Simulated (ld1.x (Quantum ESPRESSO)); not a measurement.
## Cutoff test, Nb, ultrasoft

* Element: niobium (Nb)
* Generator: ld1.x (Quantum ESPRESSO) 7.5
* Type: ultrasoft
* Functional: LDA (PZ)
* Relativity: scalar-relativistic
* Frozen core: [Ar] 3d10
* Valence charge: 13
* Reference configuration: 4s2 4p6 4d4 5s0.5 5p0.5
* Partial waves: 4s (bound): rcut 1.75, rcutus 2.40 bohr; 5s (bound): rcut 1.75, rcutus 2.40 bohr; 4p (bound): rcut 2.15, rcutus 2.55 bohr; 5p (bound): rcut 2.15, rcutus 2.55 bohr; 4d (bound): rcut 1.80, rcutus 2.26 bohr; 4d channel at 0.15 Ry: rcut 1.80, rcutus 2.26 bohr
* Local potential: all-electron potential smoothed inside 2.15 bohr (lloc = -2)
* Core correction: a·sin(br)/r model core, default radius (core density twice the valence density)
* Augmentation charge: PSQ, inside the norm-conserving radii

The pseudo-atom Hamiltonian at the reference potential is diagonalised in spherical Bessel functions j_l(qr) that vanish at 20 bohr, with q² up to the cutoff. All-electron valence levels (Ry): 4s -4.3438, 5s -0.3407, 4p -2.5911, 5p -0.1169, 4d -0.2791.

Question: How do the lowest levels (Ry) of each channel move with the cutoff, and are there ghosts?

Answer:

| cutoff (Ry) | s #1 | s #2 | p #1 | p #2 | p #3 | d #1 | d #2 | f #1 | Σ f·Δε (mRy) |
| --- | --- | --- | --- | --- | --- | --- | --- | --- | --- |
| 8 | -4.3404 | -0.2769 | -2.5746 | -0.0779 | 0.0436 | -0.1360 | 0.0397 | 0.0868 | 729.5 |
| 12 | -4.3435 | -0.3209 | -2.5901 | -0.0869 | 0.0399 | -0.2448 | 0.0344 | 0.0868 | 168.6 |
| 18 | -4.3438 | -0.3402 | -2.5908 | -0.1118 | 0.0314 | -0.2778 | 0.0333 | 0.0868 | 9.5 |
| 25 | -4.3438 | -0.3404 | -2.5910 | -0.1162 | 0.0301 | -0.2788 | 0.0333 | 0.0868 | 2.0 |
| 35 | -4.3438 | -0.3407 | -2.5911 | -0.1168 | 0.0299 | -0.2790 | 0.0333 | 0.0868 | 0.3 |
| 45 | -4.3438 | -0.3407 | -2.5911 | -0.1168 | 0.0299 | -0.2791 | 0.0333 | 0.0868 | 0.2 |
| 400 | -4.3438 | -0.3407 | -2.5911 | -0.1168 | 0.0299 | -0.2791 | 0.0333 | 0.0868 | 0.0 |

Result: no extra level below or beside the all-electron valence levels (s, p, d, f tested); 10 mRy is reached at 18 Ry and 1 mRy at 35 Ry.

Test run stopped at test 6 of 9 (negative rho).

The run behind this took 2.5 s of wall time on one thread (processor not recorded).
